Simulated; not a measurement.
One geometry of Cu(PMe2H)H (C₂H₈CuP), several levels of theory.

```yaml
crystal:
  periodic: [false, false, false]
  atoms:
    - {symbol: Cu, position_ang: [0.756833, 0.054079, -2.315004]}
    - {symbol: P, position_ang: [0.540571, 0.024220, -0.123429]}
    - {symbol: C, position_ang: [-0.405733, 1.429890, 0.616126]}
    - {symbol: C, position_ang: [-0.281525, -1.470642, 0.589280]}
    - {symbol: H, position_ang: [1.730086, 0.067640, 0.682317]}
    - {symbol: H, position_ang: [0.101509, 2.382026, 0.364363]}
    - {symbol: H, position_ang: [-0.498426, 1.340586, 1.717063]}
    - {symbol: H, position_ang: [-1.416847, 1.452558, 0.163019]}
    - {symbol: H, position_ang: [-1.287019, -1.571857, 0.134414]}
    - {symbol: H, position_ang: [0.305620, -2.370993, 0.321144]}
    - {symbol: H, position_ang: [-0.381339, -1.409543, 1.691536]}
    - {symbol: H, position_ang: [0.836278, 0.072045, -3.840840]}
basis:
  gaussian: {orbitals: def2-TZVPD, initial_orbitals: start.molden}
hamiltonian: {xc: pbe0, dispersion: d4}
scf: {omitted_lower_state_checks: [starts]}
output: {orbitals: {seedname: orbitals}}
```

The file start.molden holds the orbitals of an earlier run on this structure, at another level or in another basis.

```sh
$ dft run in.yaml --threads 4 --pin off --events-out ev --progress --plain --max-ram 3916MiB
```

Output, abridged:

```
Functional definition: PBE0
1596 factors; their error is unknown
mean field evaluation 1: about -56122.6672 eV, gradient 7.8e0 eV
mean field evaluation 2: about -56122.7029 eV, gradient 6.9e-2 eV
mean field evaluation 4: about -56122.8216 eV, gradient 2.9e-4 eV
mean field -56122.82160195 eV, -2062.4756524570 hartree, gradient 1.8e-5 eV, S^2 0.000000; 0 other end points of the search recorded, 0 dependent functions left out
reference -56122.82164706 eV, -2062.4756541145 hartree; 32, 32 occupied and 205, 205 virtual orbitals, 1596 factors
Total energy: -56123.05001738 eV, -2062.4840465692 hartree
Checks for a lower state left out: starts
```

It took 3.8 s on 4 threads of Arm Neoverse V1 on a shared host, peak host memory 0.71 GiB.

As the first input, with `gaussian: {orbitals: def2-TZVP, initial_orbitals: start.molden}`, `hamiltonian: {xc: {name: PBE-QIDH}}`, `correlation: {frozen_orbitals: {C: 1, Cu: 9, H: 0, P: 5}}` and without the key `output` (abridged; 4.8 s):

```
Functional definition: PBE-QIDH
mean field -56102.09465234 eV, -2061.7139511081 hartree, gradient 1.9e-6 eV, S^2 0.000000
16 core orbitals not correlated: weight in the atoms' cores, before any rotation towards them, 1.000 or more for the frozen orbitals, at most 0.000 for the correlated occupied ones
second order -30.29264164 eV of doubles, -0.00000000 eV of singles
Total energy: -56112.19221660 eV, -2062.0850297501 hartree
Checks for a lower state left out: starts
```

The first input with `gaussian: {orbitals: def2-TZVP, initial_orbitals: start.molden}` (abridged; 3.2 s):

```
Functional definition: PBE0
mean field -56122.78574307 eV, -2062.4743346672 hartree, gradient 1.3e-5 eV, S^2 0.000000
Total energy: -56123.01415560 eV, -2062.4827286731 hartree
Checks for a lower state left out: starts
```

As the first input, with `gaussian: {orbitals: def2-TZVP, initial_orbitals: start.molden}`, `correlation: {method: ccsd_t, frozen_orbitals: {C: 1, Cu: 9, H: 0, P: 5}}` and without the key `hamiltonian` (abridged; 56 s):

```
Functional definition: HF
mean field -56057.78424345 eV, -2060.0855736157 hartree, gradient 4.6e-6 eV, S^2 0.000000
16 core orbitals not correlated: weight in the atoms' cores, before any rotation towards them, 1.000 or more for the frozen orbitals, at most 0.000 for the correlated occupied ones
second order -26.51700761 eV of doubles, -0.00000000 eV of singles
cycle   1  -24.40519040 eV  change     2.1e0 eV  update   2.4e-1
cycle   2  -25.71987745 eV  change    -1.3e0 eV  update   1.8e-1
cycle   3  -26.09135037 eV  change   -3.7e-1 eV  update   5.2e-2
cycle   4  -26.09789961 eV  change   -6.5e-3 eV  update   2.2e-2
cycle   5  -26.06864665 eV  change    2.9e-2 eV  update   1.1e-2
cycle   6  -26.06827534 eV  change    3.7e-4 eV  update   4.5e-3
cycle   7  -26.06947291 eV  change   -1.2e-3 eV  update   2.3e-3
cycle   8  -26.06762468 eV  change    1.8e-3 eV  update   1.0e-3
cycle   9  -26.06738584 eV  change    2.4e-4 eV  update   4.7e-4
cycle  10  -26.06819833 eV  change   -8.1e-4 eV  update   2.1e-4
cycle  11  -26.06828392 eV  change   -8.6e-5 eV  update   9.1e-5
cycle  12  -26.06813365 eV  change    1.5e-4 eV  update   5.1e-5
cycle  13  -26.06812518 eV  change    8.5e-6 eV  update   3.4e-5
cycle  14  -26.06811342 eV  change    1.2e-5 eV  update   1.2e-5
perturbative correction -1.10866419 eV, -0.0407426576 hartree
Total energy: -56084.96102105 eV, -2061.0843017718 hartree
Checks for a lower state left out: starts
```

As the first input, with `gaussian: {orbitals: def2-TZVP, initial_orbitals: start.molden}`, `hamiltonian: {xc: {name: wB97M-V}}` (abridged; 9.5 s):

```
Functional definition: wB97M-V
mean field -56130.95294457 eV, -2062.7744737865 hartree, gradient 8.7e-6 eV, S^2 0.000000
Total energy: -56130.95301082 eV, -2062.7744762210 hartree
Checks for a lower state left out: starts
```

First input, but with `hamiltonian: {xc: r2scan, dispersion: d4}` (abridged; 5.5 s):

```
Functional definition: r2SCAN
mean field -56133.49353700 eV, -2062.8678388362 hartree, gradient 2.3e-5 eV, S^2 0.000000
Total energy: -56133.55971392 eV, -2062.8702707933 hartree
Checks for a lower state left out: starts
```

As the first input, with `gaussian: {orbitals: def2-SVP, initial_orbitals: start.molden}`, `hamiltonian: {xc: pbe, dispersion: d4}` (abridged; 1.2 s):

```
Functional definition: PBE
mean field -56108.98344285 eV, -2061.9671094898 hartree, gradient 8.9e-5 eV, S^2 0.000000
Total energy: -56109.25252718 eV, -2061.9769981567 hartree
Checks for a lower state left out: starts
```

Geometry: PBE-D4/def2-SVP.

Correlated methods freeze 16 core orbitals.
